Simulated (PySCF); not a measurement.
PySCF input for GaF2, SMILES [F][Ga][F], multiplicity 2, PBE/def2-TZVPD. Coordinates come from a r2SCAN-D4/def2-TZVP optimisation. The multiplicity is an assumed one; other spin states were not compared. The isomer is the one that the SMILES or the coordinates give; other isomers of the formula were not compared.

```python
import numpy as np
from pyscf import gto, scf, dft, lo
from pyscf.data import radii
from pyscf.prop.polarizability import uks as pol

mol = gto.M(
    atom='''
    Ga    0.00000000    0.00000000    0.34345885
    F     0.00000000   -1.48617760   -0.59151246
    F     0.00000000    1.48617760   -0.59151246
    ''',
    basis='def2-TZVPD',
    charge=0,
    spin=1,
    max_memory=1600,
    verbose=4,
)
mf = dft.UKS(mol, xc='pbe').density_fit(auxbasis='def2-universal-jkfit')
mf.grids.level = 3
mf.conv_tol = 1e-10
mf.max_cycle = 100
mf.kernel()
fine, coarse = mf.grids, dft.Grids(mol).set(level=1).build(with_non0tab=True)
for _ in range(3):  # follow internal instabilities
    mf.grids = coarse
    mo, _, stable, _ = mf.stability(return_status=True, nroots=4)
    mf.grids = fine
    if stable:
        break
    mf.kernel(mf.make_rdm1(mo, mf.mo_occ))
mf.analyze()

# [left out here: the lines that compute and print the populations, bond orders and multipoles]
```

Output:

```
PySCF version 2.14.0

[INPUT] verbose = 4
[INPUT] num. atoms = 3
[INPUT] num. electrons = 49
[INPUT] charge = 0
[INPUT] spin (= nelec alpha-beta = 2S) = 1
[INPUT] symmetry False subgroup None
[INPUT] Mole.unit = angstrom
[INPUT] Symbol           X                Y                Z      unit          X                Y                Z       unit  Magmom
[INPUT]  1 Ga     0.000000000000   0.000000000000   0.343458850000 AA    0.000000000000   0.000000000000   0.649043161558 Bohr   0.0
[INPUT]  2 F      0.000000000000  -1.486177600000  -0.591512460000 AA    0.000000000000  -2.808468636463  -1.117796548668 Bohr   0.0
[INPUT]  3 F      0.000000000000   1.486177600000  -0.591512460000 AA    0.000000000000   2.808468636463  -1.117796548668 Bohr   0.0

nuclear repulsion = 182.593545887056
number of shells = 46
number of NR pGTOs = 216
number of NR cGTOs = 134
basis = def2-TZVPD
ecp = {}


[settings echo left out]
init E= -2123.75617096015
  alpha nocc = 25  HOMO = -0.204485070606992  LUMO = -0.0621199052457823
  beta  nocc = 24  HOMO = -0.4467009534416  LUMO = -0.204485070606971

WARN: HOMO -0.204485070606992 >= LUMO -0.204485070606971

cycle= 1 E= -2123.96236040418  delta_E= -0.206  |g|= 0.968  |ddm|= 1.18
  alpha nocc = 25  HOMO = -0.145383009844302  LUMO = -0.0553206124988321
  beta  nocc = 24  HOMO = -0.142274339431934  LUMO = -0.132364493916066
  HOMO = -0.142274339432  LUMO = -0.132364493916  gap/eV = 0.26966
cycle= 2 E= -2121.39710713817  delta_E= 2.57  |g|= 2.85  |ddm|= 2.07
  alpha nocc = 25  HOMO = -0.242851339374113  LUMO = -0.0635745701735233
  beta  nocc = 24  HOMO = -0.387321019932023  LUMO = -0.205620706888126
  HOMO = -0.242851339374  LUMO = -0.205620706888  gap/eV = 1.01310
cycle= 3 E= -2124.16588615717  delta_E= -2.77  |g|= 0.401  |ddm|= 1.72
  alpha nocc = 25  HOMO = -0.234874543825235  LUMO = -0.058702678478376
  beta  nocc = 24  HOMO = -0.325327451401663  LUMO = -0.193893712498287
  HOMO = -0.234874543825  LUMO = -0.193893712498  gap/eV = 1.11515
[...]
spin_pop of  0 Ga 4py      -0.00028
spin_pop of  0 Ga 4pz       0.20821
spin_pop of  0 Ga 5px       0.00023
spin_pop of  0 Ga 5py      -0.00012
spin_pop of  0 Ga 5pz       0.00232
spin_pop of  0 Ga 6px       0.00002
spin_pop of  0 Ga 6py       0.00001
spin_pop of  0 Ga 6pz       0.00007
spin_pop of  0 Ga 3dxy     -0.00016
spin_pop of  0 Ga 3dyz     -0.00064
spin_pop of  0 Ga 3dz^2    -0.00020
spin_pop of  0 Ga 3dxz     -0.00038
spin_pop of  0 Ga 3dx2-y2    0.00184
spin_pop of  0 Ga 4dxy      0.00012
spin_pop of  0 Ga 4dyz     -0.00004
spin_pop of  0 Ga 4dz^2     0.00062
spin_pop of  0 Ga 4dxz     -0.00007
spin_pop of  0 Ga 4dx2-y2    0.00192
spin_pop of  0 Ga 5dxy      0.00003
spin_pop of  0 Ga 5dyz      0.00005
spin_pop of  0 Ga 5dz^2     0.00034
spin_pop of  0 Ga 5dxz     -0.00013
spin_pop of  0 Ga 5dx2-y2    0.00095
spin_pop of  0 Ga 6dxy      0.00003
spin_pop of  0 Ga 6dyz     -0.00000
spin_pop of  0 Ga 6dz^2     0.00006
spin_pop of  0 Ga 6dxz      0.00002
spin_pop of  0 Ga 6dx2-y2    0.00002
spin_pop of  0 Ga 7dxy      0.00000
spin_pop of  0 Ga 7dyz      0.00002
spin_pop of  0 Ga 7dz^2     0.00001
spin_pop of  0 Ga 7dxz      0.00001
spin_pop of  0 Ga 7dx2-y2    0.00003
spin_pop of  0 Ga 4f-3     -0.00003
spin_pop of  0 Ga 4f-2     -0.00004
spin_pop of  0 Ga 4f-1     -0.00008
spin_pop of  0 Ga 4f+0     -0.00000
spin_pop of  0 Ga 4f+1      0.00001
spin_pop of  0 Ga 4f+2      0.00004
spin_pop of  0 Ga 4f+3     -0.00005
spin_pop of  1 F 1s       -0.00000
spin_pop of  1 F 2s        0.00288
spin_pop of  1 F 3s       -0.00001
spin_pop of  1 F 4s        0.00026
spin_pop of  1 F 5s        0.00059
spin_pop of  1 F 6s        0.00038
spin_pop of  1 F 2px      -0.00394
spin_pop of  1 F 2py       0.03701
spin_pop of  1 F 2pz       0.07471
spin_pop of  1 F 3px      -0.00011
spin_pop of  1 F 3py      -0.00012
spin_pop of  1 F 3pz       0.00159
spin_pop of  1 F 4px       0.00001
spin_pop of  1 F 4py       0.00025
spin_pop of  1 F 4pz       0.00001
spin_pop of  1 F 5px      -0.00001
spin_pop of  1 F 5py       0.00010
spin_pop of  1 F 5pz      -0.00001
spin_pop of  1 F 3dxy      0.00000
spin_pop of  1 F 3dyz      0.00010
spin_pop of  1 F 3dz^2     0.00001
spin_pop of  1 F 3dxz      0.00000
spin_pop of  1 F 3dx2-y2    0.00005
spin_pop of  1 F 4dxy     -0.00001
spin_pop of  1 F 4dyz      0.00005
spin_pop of  1 F 4dz^2    -0.00000
spin_pop of  1 F 4dxz     -0.00000
spin_pop of  1 F 4dx2-y2    0.00002
spin_pop of  1 F 5dxy      0.00000
spin_pop of  1 F 5dyz      0.00002
spin_pop of  1 F 5dz^2     0.00001
spin_pop of  1 F 5dxz      0.00000
spin_pop of  1 F 5dx2-y2    0.00001
spin_pop of  1 F 4f-3      0.00000
spin_pop of  1 F 4f-2      0.00000
spin_pop of  1 F 4f-1      0.00001
spin_pop of  1 F 4f+0      0.00000
spin_pop of  1 F 4f+1      0.00000
spin_pop of  1 F 4f+2      0.00001
spin_pop of  1 F 4f+3      0.00000
spin_pop of  2 F 1s       -0.00000
spin_pop of  2 F 2s        0.00288
spin_pop of  2 F 3s       -0.00001
spin_pop of  2 F 4s        0.00026
spin_pop of  2 F 5s        0.00059
spin_pop of  2 F 6s        0.00038
spin_pop of  2 F 2px      -0.00394
spin_pop of  2 F 2py       0.03701
spin_pop of  2 F 2pz       0.07471
spin_pop of  2 F 3px      -0.00011
spin_pop of  2 F 3py      -0.00012
spin_pop of  2 F 3pz       0.00159
spin_pop of  2 F 4px       0.00001
spin_pop of  2 F 4py       0.00025
spin_pop of  2 F 4pz       0.00001
spin_pop of  2 F 5px      -0.00001
spin_pop of  2 F 5py       0.00010
spin_pop of  2 F 5pz      -0.00001
spin_pop of  2 F 3dxy      0.00000
spin_pop of  2 F 3dyz      0.00010
spin_pop of  2 F 3dz^2     0.00001
spin_pop of  2 F 3dxz      0.00000
spin_pop of  2 F 3dx2-y2    0.00005
spin_pop of  2 F 4dxy     -0.00001
spin_pop of  2 F 4dyz      0.00005
spin_pop of  2 F 4dz^2    -0.00000
spin_pop of  2 F 4dxz     -0.00000
spin_pop of  2 F 4dx2-y2    0.00002
spin_pop of  2 F 5dxy      0.00000
spin_pop of  2 F 5dyz      0.00002
spin_pop of  2 F 5dz^2     0.00001
spin_pop of  2 F 5dxz      0.00000
spin_pop of  2 F 5dx2-y2    0.00001
spin_pop of  2 F 4f-3      0.00000
spin_pop of  2 F 4f-2      0.00000
spin_pop of  2 F 4f-1      0.00001
spin_pop of  2 F 4f+0      0.00000
spin_pop of  2 F 4f+1      0.00000
spin_pop of  2 F 4f+2      0.00001
spin_pop of  2 F 4f+3      0.00000
 ** Mulliken Spin Density (per atom)  **
spin density of  0 Ga =      0.77218
spin density of  1 F =      0.11391
spin density of  2 F =      0.11391
 ** Mulliken pop alpha/beta on meta-lowdin orthogonal AOs **
 ** Mulliken pop       alpha | beta **
pop of  0 Ga 1s        0.99999 | 0.99998
pop of  0 Ga 2s        0.99980 | 0.99974
pop of  0 Ga 3s        0.99895 | 0.99621
pop of  0 Ga 4s        0.85926 | 0.31568
pop of  0 Ga 5s        0.00724 | 0.00478
pop of  0 Ga 6s        0.00042 | 0.00033
pop of  0 Ga 7s        0.00032 | 0.00027
pop of  0 Ga 2px       0.99998 | 0.99998
pop of  0 Ga 2py       0.99998 | 0.99998
pop of  0 Ga 2pz       0.99998 | 0.99998
pop of  0 Ga 3px       0.99991 | 0.99992
pop of  0 Ga 3py       0.99990 | 0.99991
pop of  0 Ga 3pz       0.99992 | 0.99991
pop of  0 Ga 4px       0.09317 | 0.08472
pop of  0 Ga 4py       0.14888 | 0.14916
pop of  0 Ga 4pz       0.29996 | 0.09175
pop of  0 Ga 5px       0.00185 | 0.00162
pop of  0 Ga 5py       0.00600 | 0.00612
pop of  0 Ga 5pz       0.00432 | 0.00201
pop of  0 Ga 6px       0.00010 | 0.00008
pop of  0 Ga 6py       0.00007 | 0.00007
pop of  0 Ga 6pz       0.00014 | 0.00007
pop of  0 Ga 3dxy      0.99949 | 0.99965
pop of  0 Ga 3dyz      0.99847 | 0.99911
pop of  0 Ga 3dz^2     0.99942 | 0.99961
pop of  0 Ga 3dxz      0.99927 | 0.99965
pop of  0 Ga 3dx2-y2    0.99892 | 0.99708
pop of  0 Ga 4dxy      0.00201 | 0.00189
pop of  0 Ga 4dyz      0.00135 | 0.00139
pop of  0 Ga 4dz^2     0.00197 | 0.00135
pop of  0 Ga 4dxz      0.00075 | 0.00081
pop of  0 Ga 4dx2-y2    0.00262 | 0.00070
pop of  0 Ga 5dxy      0.00102 | 0.00099
pop of  0 Ga 5dyz      0.00030 | 0.00025
pop of  0 Ga 5dz^2     0.00108 | 0.00074
pop of  0 Ga 5dxz      0.00038 | 0.00051
pop of  0 Ga 5dx2-y2    0.00118 | 0.00023
pop of  0 Ga 6dxy      0.00010 | 0.00007
pop of  0 Ga 6dyz      0.00009 | 0.00009
pop of  0 Ga 6dz^2     0.00013 | 0.00008
pop of  0 Ga 6dxz      0.00006 | 0.00003
pop of  0 Ga 6dx2-y2    0.00008 | 0.00006
pop of  0 Ga 7dxy      0.00003 | 0.00003
pop of  0 Ga 7dyz      0.00008 | 0.00005
pop of  0 Ga 7dz^2     0.00004 | 0.00002
pop of  0 Ga 7dxz      0.00002 | 0.00002
pop of  0 Ga 7dx2-y2    0.00005 | 0.00002
pop of  0 Ga 4f-3      0.00026 | 0.00028
pop of  0 Ga 4f-2      0.00046 | 0.00051
pop of  0 Ga 4f-1      0.00082 | 0.00090
pop of  0 Ga 4f+0      0.00010 | 0.00010
pop of  0 Ga 4f+1      0.00002 | 0.00001
pop of  0 Ga 4f+2      0.00032 | 0.00028
pop of  0 Ga 4f+3      0.00049 | 0.00054
pop of  1 F 1s        0.99998 | 0.99998
pop of  1 F 2s        0.93524 | 0.93236
pop of  1 F 3s        0.00123 | 0.00124
pop of  1 F 4s        0.00065 | 0.00039
pop of  1 F 5s        0.00091 | 0.00032
pop of  1 F 6s        0.00058 | 0.00021
pop of  1 F 2px       0.94814 | 0.95208
pop of  1 F 2py       0.92475 | 0.88773
pop of  1 F 2pz       0.96268 | 0.88796
pop of  1 F 3px       0.00075 | 0.00087
pop of  1 F 3py       0.00062 | 0.00074
pop of  1 F 3pz       0.00213 | 0.00054
pop of  1 F 4px       0.00019 | 0.00018
pop of  1 F 4py       0.00047 | 0.00022
pop of  1 F 4pz       0.00023 | 0.00022
pop of  1 F 5px       0.00049 | 0.00050
pop of  1 F 5py       0.00048 | 0.00038
pop of  1 F 5pz       0.00045 | 0.00045
pop of  1 F 3dxy      0.00042 | 0.00042
pop of  1 F 3dyz      0.00107 | 0.00096
pop of  1 F 3dz^2     0.00037 | 0.00036
pop of  1 F 3dxz      0.00018 | 0.00018
pop of  1 F 3dx2-y2    0.00070 | 0.00064
pop of  1 F 4dxy      0.00013 | 0.00014
pop of  1 F 4dyz      0.00049 | 0.00044
pop of  1 F 4dz^2     0.00013 | 0.00013
pop of  1 F 4dxz      0.00007 | 0.00008
pop of  1 F 4dx2-y2    0.00031 | 0.00029
pop of  1 F 5dxy      0.00002 | 0.00002
pop of  1 F 5dyz      0.00014 | 0.00011
pop of  1 F 5dz^2     0.00004 | 0.00003
pop of  1 F 5dxz      0.00003 | 0.00003
pop of  1 F 5dx2-y2    0.00012 | 0.00011
pop of  1 F 4f-3      0.00001 | 0.00001
pop of  1 F 4f-2      0.00001 | 0.00001
pop of  1 F 4f-1      0.00002 | 0.00001
pop of  1 F 4f+0      0.00001 | 0.00001
pop of  1 F 4f+1      0.00000 | 0.00000
pop of  1 F 4f+2      0.00003 | 0.00002
pop of  1 F 4f+3      0.00001 | 0.00000
pop of  2 F 1s        0.99998 | 0.99998
pop of  2 F 2s        0.93524 | 0.93236
pop of  2 F 3s        0.00123 | 0.00124
pop of  2 F 4s        0.00065 | 0.00039
pop of  2 F 5s        0.00091 | 0.00032
pop of  2 F 6s        0.00058 | 0.00021
pop of  2 F 2px       0.94814 | 0.95208
pop of  2 F 2py       0.92475 | 0.88773
pop of  2 F 2pz       0.96268 | 0.88796
pop of  2 F 3px       0.00075 | 0.00087
pop of  2 F 3py       0.00062 | 0.00074
pop of  2 F 3pz       0.00213 | 0.00054
pop of  2 F 4px       0.00019 | 0.00018
pop of  2 F 4py       0.00047 | 0.00022
pop of  2 F 4pz       0.00023 | 0.00022
pop of  2 F 5px       0.00049 | 0.00050
pop of  2 F 5py       0.00048 | 0.00038
pop of  2 F 5pz       0.00045 | 0.00045
pop of  2 F 3dxy      0.00042 | 0.00042
pop of  2 F 3dyz      0.00107 | 0.00096
pop of  2 F 3dz^2     0.00037 | 0.00036
pop of  2 F 3dxz      0.00018 | 0.00018
pop of  2 F 3dx2-y2    0.00070 | 0.00064
pop of  2 F 4dxy      0.00013 | 0.00014
pop of  2 F 4dyz      0.00049 | 0.00044
pop of  2 F 4dz^2     0.00013 | 0.00013
pop of  2 F 4dxz      0.00007 | 0.00008
pop of  2 F 4dx2-y2    0.00031 | 0.00029
pop of  2 F 5dxy      0.00002 | 0.00002
pop of  2 F 5dyz      0.00014 | 0.00011
pop of  2 F 5dz^2     0.00004 | 0.00003
pop of  2 F 5dxz      0.00003 | 0.00003
pop of  2 F 5dx2-y2    0.00012 | 0.00011
pop of  2 F 4f-3      0.00001 | 0.00001
pop of  2 F 4f-2      0.00001 | 0.00001
pop of  2 F 4f-1      0.00002 | 0.00001
pop of  2 F 4f+0      0.00001 | 0.00001
pop of  2 F 4f+1      0.00000 | 0.00000
pop of  2 F 4f+2      0.00003 | 0.00002
pop of  2 F 4f+3      0.00001 | 0.00000
In total            25.00000 | 24.00000
 [note: PySCF takes these on meta-Lowdin orbitals]
 ** Mulliken atomic charges   ( Nelec_alpha | Nelec_beta ) **
charge of  0Ga =      0.90919  (    15.43149     14.65931 )
charge of  1F =     -0.45460  (     4.78425      4.67034 )
charge of  2F =     -0.45460  (     4.78425      4.67034 )
Dipole moment(X, Y, Z, Debye): -0.00000, -0.00000,  2.33599
Mulliken charges [ 0.4317 -0.2158 -0.2158] spin [0.8212 0.0894 0.0894]
lowdin charges [ 0.6593 -0.3297 -0.3297] spin [0.6326 0.1837 0.1837]
meta_lowdin charges [ 0.9092 -0.4546 -0.4546] spin [0.7722 0.1139 0.1139]
bond order Ga1-F2: Mayer 0.962, Wiberg (Lowdin) 1.761
bond order Ga1-F3: Mayer 0.962, Wiberg (Lowdin) 1.761
bond order F2-F3: Mayer 0.016, Wiberg (Lowdin) 0.236
dipole / D [-0.    -0.     2.336] traceless quadrupole (Buckingham) / D A [[ 5.7848 -0.     -0.    ]
 [-0.     -7.4579  0.    ]
 [-0.      0.      1.6732]]
ESP charges [ 0.5844 -0.2922 -0.2922]
Isotropic polarizability 32.8046361228
Polarizability anisotropy 5.61158350449
```

Self-consistency was reached.
